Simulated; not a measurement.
Q: These are the eigenvalues of the occupied orbitals of an atom or ion with whole-number occupations (eV). Calculated with a radial shooting solver on a logarithmic mesh with Libxc functionals: scalar-relativistic Kohn-Sham, LDA (Slater exchange, Perdew-Wang correlation), spin-polarised, spherical densities, point nucleus.

| orbital | eigenvalue |
|---|---|
| 1s up | -114088.7 |
| 1s down | -114088.5 |
| 2s up | -24410.51 |
| 2s down | -24405.33 |
| 2p up | -21089.69 |
| 2p down | -21085.19 |
| 3s up | -8864.627 |
| 3s down | -8858.559 |
| 3p up | -7924.078 |
| 3p down | -7918.184 |
| 3d up | -7138.413 |
| 3d down | -7131.240 |

Which element is it, and in what charge state? The configuration may be excited. Open shells, if any, are filled with parallel spins first.

A: Z = 90, thorium, charge +63: Th63+ in [Ar] 3d9. The list shows which subshells hold electrons but not how many an open one holds; the 1s level, -4192.7 hartree, gives Z - s = 91.6 by -(Z - s)^2/2, which with screening and relativity narrows Z to a few neighbours, and the depths of the outer levels then fix element, charge and occupations together.

Run time: the calculation behind this took 0.16 s (wall time) on one thread (processor not recorded).
